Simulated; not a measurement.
Results of a calculation; reference values are marked as such.
Hs1.25+, 106.75 electrons, occupied as [Rn] 5f14 6d(up 3, down 3) 7s(up 0.5, down 0.25) (fractional occupations, a model configuration).

Level of theory: scalar-relativistic Kohn-Sham, LDA (Slater exchange, Perdew-Wang correlation), spin-polarised, spherical densities, finite nucleus; Fermi nuclear charge, rms radius 5.97 fm (estimated from 0.836 A^(1/3) + 0.57 fm) (a radial shooting solver on a logarithmic mesh with Libxc functionals).

Energy parts (eV):
part                       energy
total                 -1156606.99
kinetic                1484764.36
electron-nucleus      -3040766.48
Hartree                 416164.62
exchange-correlation    -16769.50

Orbitals (lengths in bohr, moments of r in powers of bohr; <r^-3> diverges for s and p1/2; r(max) is where P^2 peaks):
orbital,occ.,eigenvalue (eV),r(max),<r^-3>
1s up,1,-174010.7,0.005810,-
1s down,1,-174010.7,0.005810,-
2s up,1,-34803.04,0.03685,-
2s down,1,-34803.03,0.03685,-
2p up,3,-26833.39,0.03348,97360
2p down,3,-26833.39,0.03348,97360
3s up,1,-9233.531,0.1060,-
3s down,1,-9233.530,0.1060,-
3p up,3,-7094.800,0.1133,25210
3p down,3,-7094.799,0.1133,25210
3d up,5,-5689.823,0.09359,2337
3d down,5,-5689.822,0.09359,2337
4s up,1,-2583.195,0.2349,-
4s down,1,-2583.193,0.2349,-
4p up,3,-1889.828,0.2599,7193
4p down,3,-1889.825,0.2599,7193
4d up,5,-1355.007,0.2625,625.3
4d down,5,-1355.004,0.2625,625.3
4f up,7,-842.7886,0.2218,146.4
4f down,7,-842.7857,0.2218,146.4
5s up,1,-648.5821,0.4704,-
5s down,1,-648.5778,0.4704,-
5p up,3,-419.7371,0.5345,2000
5p down,3,-419.7319,0.5345,2000
5d up,5,-228.6274,0.5903,150.6
5d down,5,-228.6204,0.5903,150.6
5f up,7,-53.5701,0.6699,23.43
5f down,7,-53.5596,0.6699,23.43
6s up,1,-115.4964,0.9523,-
6s down,1,-115.4832,0.9523,-
6p up,3,-57.9524,1.160,355.6
6p down,3,-57.9211,1.160,356.0
6d up,3,-15.4929,1.584,13.19
6d down,3,-15.3902,1.582,13.26
7s up,0.5,-17.3446,2.287,-
7s down,0.25,-17.1944,2.286,-

The highest occupied level is 6d down at -15.390 eV. The electron density at the nucleus is 2.807e+07 e/bohr^3 (large components only).

Timing: the run behind this needed 0.76 s on one thread (processor not recorded).
